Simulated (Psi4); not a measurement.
C$_{4}$H$_{5}$ (SMILES [CH-]=C1CC1), charge -1, singlet, geometry from GFN2-xTB (a gas-phase anion, which may not be bound at this level).

Psi4 was given this input:
```
memory 2 GB

molecule {
-1 1
  C    -0.00477750   -0.00846867    0.42733059
  C    -0.00174017   -0.76951404   -0.83385328
  C     0.02025666    0.75423460   -0.88448337
  C    -0.02048610   -0.11308971    1.73328716
  H    -0.90781767   -1.26894023   -1.19210447
  H     0.89751813   -1.29434815   -1.17242457
  H     0.93628317    1.22602460   -1.25140807
  H    -0.87391678    1.25150097   -1.27114099
  H    -0.01158415    0.90678977    2.23339151
}

set basis sto-3g
set freeze_core true
set mp2_type conv
set scf_type pk
set puream true
set d_convergence 1e-8

energy('ccsd(t)')
print_variables()
```

Problem. What does this run give for the nuclear repulsion energy, total energy, coupled-cluster correlation energy (without the perturbative part), MP2 correlation energy?

Solution. 
The nuclear repulsion energy is 101.4742 Eh. The total energy is -152.4599 Eh. The coupled-cluster correlation energy (without the perturbative part) comes out as -0.2634 Eh and the MP2 correlation energy is -0.2069 Eh.

A gas-phase anion may not be bound at this level; its values then depend on the basis.
